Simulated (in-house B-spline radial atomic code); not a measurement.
Binding energies in neutral tennessine

NIST's tabulated ground configuration is [Rn] 5f14 6d10 7s2 7p5; each binding energy is the energy of the ion with one electron taken from that subshell, relaxed, less that of the parent. All numbers are computed (Dirac-Hartree-Fock, average of configuration; Fermi nucleus of rms radius 6.1289 fm) with an all-electron radial atomic-structure program (B-spline basis), not measured. Energies include first-order Breit, QED and recoil terms.

```
subshell  X-ray name  binding energy (eV)  -ε (eV)  relaxation (eV)
      3s          M1              12316.3  12429.5             48.8
   3d3/2          M4               7538.2   7608.6             48.4
      4s          N1               3657.8   3701.6             26.2
   4d3/2          N4               1980.4   2008.1             23.5
   4d5/2          N5               1829.1   1854.0             22.4
   4f5/2          N6               1278.2   1302.9             24.4
   4f7/2          N7               1234.1   1257.5             23.8
      5s          O1               1018.9   1037.1             13.3
   5d3/2          O4                419.5    430.5             10.4
   5d5/2          O5                379.4    389.4              9.8
      6s          P1                221.5    228.3              5.7
   5f5/2           -                153.4    161.9              8.9
   5f7/2           -                144.4    152.4              8.6
   6d3/2           -                39.23    42.34             3.15
   6d5/2           -                33.01    35.76             2.85
      7s           -                29.64    31.15             1.35
      7p           -                10.09    10.78             0.66
```

Relaxation = -ε minus the binding energy without Breit, QED and recoil terms.

Emission lines follow as differences of binding energies, with λ = 12398.42 eV·Å / E:

| line | holes | energy (eV) | wavelength (Å) |
| --- | --- | --- | --- |
| M4-N6 | 3d3/2 → 4f5/2 | 6260.0 | 1.9806 |

Cost: 32 timed runs behind this took 3.1 to 3.8 s of wall time each (median 3.2 s), on one thread (processor not recorded).
